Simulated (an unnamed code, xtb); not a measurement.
Ranking isomers of C4H7FOS2

8 gas-phase structures of C4H7FOS2, from a drawn sample of its isomers (lower ones may exist). Each was relaxed with GFN2-xTB; where two conformers were screened, the lower at r2SCAN-D4/def2-SVP is listed:

A. `CSCOC(=S)CF`, a singlet
B. `CO/C=C(/F)SSC`, a singlet
C. `C[C@@H]1SC[C@@H](F)[S@]1=O`, a singlet
D. `CSCC(=S)OCF`, a singlet
E. `C=C(F)SSCOC`, a singlet
F. `C=C(OC)SSCF`, a singlet
G. `CS[C@H](F)C(=S)CO`, a singlet
H. `CC(=O)CSSCF`, a singlet

Question: Estimate their order in r2SCAN-D4/def2-SVP energy at these geometries, lowest first.

Answer: Calculated order at r2SCAN-D4/def2-SVP: H (0.0), D (4.4), G (14.2), A (18.2), F (23.3), E (24.0), B (24.6), C (29.9) kcal/mol. Less than 1 kcal/mol parts F and E; E and B, so the order within those pairs means little.

Energies above the lowest of each column, in kcal/mol; the last columns are at PBE0-D3(BJ)/def2-SVP geometries and were run for some of them only (a dash: not run or not comparable):

```json
{"structure": "H", "GFN2-xTB": "0.0", "HF/STO-3G": "0.0", "r2SCAN-D4/def2-SVP": "0.0", "PBE0-D3(BJ)/def2-SVP": "0.0", "CCSD(T)/def2-SVP + ΔMP2/def2-TZVPP": "0.0"}
{"structure": "D", "GFN2-xTB": "11.0", "HF/STO-3G": "8.6", "r2SCAN-D4/def2-SVP": "4.4", "PBE0-D3(BJ)/def2-SVP": "5.4", "CCSD(T)/def2-SVP + ΔMP2/def2-TZVPP": "9.0"}
{"structure": "G", "GFN2-xTB": "24.9", "HF/STO-3G": "26.5", "r2SCAN-D4/def2-SVP": "14.2", "PBE0-D3(BJ)/def2-SVP": "14.9", "CCSD(T)/def2-SVP + ΔMP2/def2-TZVPP": "16.2"}
{"structure": "A", "GFN2-xTB": "19.4", "HF/STO-3G": "18.4", "r2SCAN-D4/def2-SVP": "18.2", "PBE0-D3(BJ)/def2-SVP": "20.0", "CCSD(T)/def2-SVP + ΔMP2/def2-TZVPP": "–"}
{"structure": "F", "GFN2-xTB": "13.3", "HF/STO-3G": "14.5", "r2SCAN-D4/def2-SVP": "23.3", "PBE0-D3(BJ)/def2-SVP": "–", "CCSD(T)/def2-SVP + ΔMP2/def2-TZVPP": "–"}
{"structure": "E", "GFN2-xTB": "16.6", "HF/STO-3G": "14.6", "r2SCAN-D4/def2-SVP": "24.0", "PBE0-D3(BJ)/def2-SVP": "–", "CCSD(T)/def2-SVP + ΔMP2/def2-TZVPP": "–"}
{"structure": "B", "GFN2-xTB": "14.7", "HF/STO-3G": "11.5", "r2SCAN-D4/def2-SVP": "24.6", "PBE0-D3(BJ)/def2-SVP": "–", "CCSD(T)/def2-SVP + ΔMP2/def2-TZVPP": "–"}
{"structure": "C", "GFN2-xTB": "14.8", "HF/STO-3G": "87.9", "r2SCAN-D4/def2-SVP": "29.9", "PBE0-D3(BJ)/def2-SVP": "–", "CCSD(T)/def2-SVP + ΔMP2/def2-TZVPP": "–"}
```

Every level run on H puts it lowest or level with the lowest. Flexible structures stand in one conformer each, not always the lowest. Frequencies (GFN2-xTB) were run for D, G, H alone. The ΔMP2 step shifts differences by up to 4.9 kcal/mol, which makes them less sure. ΔMP2 is the change of the MP2 energy from the smaller to the larger basis.

Over these structures GFN2-xTB departs from r2SCAN-D4/def2-SVP by 7.6 kcal/mol on average once a common shift is removed. The r2SCAN-D4/def2-SVP energy: about 2 s on a shared host (unnamed code).

Hardware used for the timed runs behind this: 4 threads of Arm Neoverse V2. The machines were shared with other jobs. The unnamed code was a development build.
